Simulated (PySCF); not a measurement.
Molfile (atoms numbered from 1):
```
C7H7F
     RDKit          3D

 15 15  0  0  0  0  0  0  0  0999 V2000
    2.2034   -0.0222   -0.3055 C   0  0  0  0  0  0  0  0  0  0  0  0
    0.7176   -0.0195   -0.1118 C   0  0  0  0  0  0  0  0  0  0  0  0
    0.0376   -1.1906    0.2151 C   0  0  0  0  0  0  0  0  0  0  0  0
   -1.3330   -1.1827    0.4188 C   0  0  0  0  0  0  0  0  0  0  0  0
   -2.0602   -0.0072    0.3004 C   0  0  0  0  0  0  0  0  0  0  0  0
   -1.3746    1.1446   -0.0266 C   0  0  0  0  0  0  0  0  0  0  0  0
   -2.0544    2.2931   -0.1510 F   0  0  0  0  0  0  0  0  0  0  0  0
   -0.0091    1.1598   -0.2343 C   0  0  0  0  0  0  0  0  0  0  0  0
    2.5271   -0.9028   -0.8641 H   0  0  0  0  0  0  0  0  0  0  0  0
    2.7201   -0.0406    0.6587 H   0  0  0  0  0  0  0  0  0  0  0  0
    2.5375    0.8659   -0.8432 H   0  0  0  0  0  0  0  0  0  0  0  0
    0.5901   -2.1191    0.3087 H   0  0  0  0  0  0  0  0  0  0  0  0
   -1.8455   -2.1034    0.6727 H   0  0  0  0  0  0  0  0  0  0  0  0
   -3.1316    0.0252    0.4515 H   0  0  0  0  0  0  0  0  0  0  0  0
    0.4767    2.0941   -0.4907 H   0  0  0  0  0  0  0  0  0  0  0  0
  1  2  1  0
  2  3  2  0
  3  4  1  0
  4  5  2  0
  5  6  1  0
  6  7  1  0
  6  8  2  0
  8  2  1  0
  1  9  1  0
  1 10  1  0
  1 11  1  0
  3 12  1  0
  4 13  1  0
  5 14  1  0
  8 15  1  0
M  END
```

Geometry: PBE0-D3(BJ)/def2-TZVP; GIAO shifts from PySCF 2.14, gas phase, non-relativistic, averaged over equivalent atoms.

At wB97X-D/pcSseg-2 (386 basis functions):
```
     atoms  δ (ppm)
        C6    178.4
        C2    154.2
        C4    141.6
        C3    134.3
        C8    126.5
        C5    122.1
        C1     23.8
        F7   -113.3
       H13     7.59
       H12     7.27
       H15     7.18
       H14     7.14
H9/H10/H11     2.41
```

Referencing at the same level of theory: $^{13}$C (σ = 186.29 ppm), $^{1}$H (σ = 31.63 ppm) vs TMS; $^{19}$F (σ = 184.95 ppm) against CFCl3.

Predict the values at B97-2/pcSseg-2 on the same geometry.

Answers


```
     atoms  δ at B97-2/pcSseg-2  change
        C6                173.6    -4.8
        C2                148.9    -5.3
        C4                136.5    -5.1
        C3                130.1    -4.2
        C8                122.3    -4.2
        C5                117.9    -4.2
        C1                 24.3    +0.5
        F7               -116.7    -3.4
       H13                 7.49   -0.10
       H12                 7.19   -0.08
       H15                 7.09   -0.09
       H14                 7.05   -0.09
H9/H10/H11                 2.43   +0.02
```

References, each an isolated molecule treated in the same way: TMS for $^{13}$C (σ = 185.38 ppm), $^{1}$H (σ = 31.64 ppm); $^{19}$F (σ = 175.98 ppm) vs CFCl3.

The largest change is at C2 (substituted aromatic carbon). Cost: 386 basis functions. The order of the carbon signals is the same at both levels.

Unscaled 19F shifts against computed CFCl3 carry errors that often reach 10 to 50 ppm.

Wall times with 15 atoms in the input: B97-2/pcSseg-2 NMR shielding, 33 s; wB97X-D/pcSseg-2 NMR shielding, 45 s. They ran on 2 threads of Intel Xeon 6975P-C. This isn't a like-for-like benchmark. The hosts were shared with other jobs, which can slow a run.
